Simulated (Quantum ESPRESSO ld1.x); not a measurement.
Results of a calculation; reference values are marked as such.
Po57+, 27 electrons, occupied as [Ar] 3d9 (the NIST ground configuration).

Level of theory: Dirac Kohn-Sham, BLYP, spin-unpolarised, spherical densities, point nucleus; open shells are shared between the two j in proportion to 2j + 1 (ld1.x of Quantum ESPRESSO 7.5).

Energy parts (eV):
total: -530415
kinetic: 633592
electron-nucleus: -1240330
Hartree: 83846
exchange-correlation: -7523

Orbitals (lengths in bohr, moments of r in powers of bohr):
| orbital | occ. | eigenvalue (eV) | <r^2> | <r> |
|---|---|---|---|---|
| 1s1/2 | 2 | -96637.9 | 0.0003350 | 0.01552 |
| 2s1/2 | 2 | -20221.0 | 0.004982 | 0.06445 |
| 2p1/2 | 2 | -19589.4 | 0.003490 | 0.05273 |
| 2p3/2 | 4 | -17114.7 | 0.004652 | 0.06183 |
| 3s1/2 | 2 | -7279.29 | 0.03081 | 0.1639 |
| 3p1/2 | 2 | -7006.21 | 0.02776 | 0.1543 |
| 3p3/2 | 4 | -6415.75 | 0.03323 | 0.1694 |
| 3d3/2 | 3.6 | -5991.75 | 0.02486 | 0.1461 |
| 3d5/2 | 5.4 | -5863.97 | 0.02630 | 0.1506 |
| 4s1/2 | 0 | -3670.59 | 0.1172 | 0.3223 |
| 4p1/2 | 0 | -3551.97 | 0.1139 | 0.3165 |
| 4p3/2 | 0 | -3344.45 | 0.1298 | 0.3383 |

The highest occupied level is 3d5/2 at -5864.0 eV. For comparison, the ionisation energy in NIST's Atomic Spectra Database is 5930 eV (theoretical). In exact Kohn-Sham theory the highest level is minus the ionisation energy; the functional's error, spin-orbit coupling or QED terms that a run lacks, the filling of open shells and the uncertainty of a tabulated value can all part the two. Summed over all electrons, <r^2> = 0.5178 bohr^2, which gives a Langevin (diamagnetic) susceptibility term of -0.41 x 10^-6 cm^3/mol.

Beside tabulated values, note that spin-unpolarised runs miss the spin-polarisation part of the exchange energy of open shells.

Timing: the run behind this took 0.98 s of wall time on one thread (processor not recorded).
